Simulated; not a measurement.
The numbers below are computed, except where a source is named.
Kinetic energies: the exact non-interacting value of the Kohn-Sham orbitals and orbital-free approximations, as 100 (|E| - |E exact|)/|E exact|, negative where the magnitude is too small. Species: In2+ [Kr] 4d10 5s1; Ag [Kr] 4d10 5s1; Ti21+ 1s1; Am+ [Rn] 5f7 7s1; N3+ [He] 2s2. Level of theory: non-relativistic Kohn-Sham, exchange-only B88, spin-polarised, spherical densities, point nucleus (a radial shooting solver on a logarithmic mesh with Libxc functionals). Every spin shell is full or empty, so the densities are truly spherical. Functionals are evaluated on that one density, not self-consistently.

functional          In2+       Ag    Ti21+      Am+      N3+
exact (hartree)  5739.38  5197.77  241.940  27696.0  51.0727
Thomas-Fermi       -5.32    -5.39    -8.24    -4.35   -10.59
von Weizsacker    -58.16   -57.60    0.00   -66.59   -10.09
TF + vW           +36.52   +37.01   +91.76   +29.06   +79.31
TF + vW/9          -0.67    -0.68    +2.87    -0.64    -0.60
TF + vW/5          +3.05    +3.09   +11.76    +2.33    +7.39
revAPBEK           +0.31    +0.31    +3.08    +0.19    +0.23
Thakkar            -0.56    -0.55    +2.54    -0.81    -0.38
Pearson            -0.92    -0.93    -2.23    -0.77    -4.70
LKT               +19.35   +19.64   +62.76   +14.93   +51.11
PG1               +15.21   +15.45   +55.46   +11.62   +43.86
DePristo-Kress     -0.08    -0.08    +3.07    -0.19    -1.93
Ernzerhof          -0.39    -0.39    +6.84    -0.45    +1.36

Timing: 5 timed runs behind this took 0.03 to 0.3 s of wall time each (median 0.2 s), on one thread (processor not recorded).
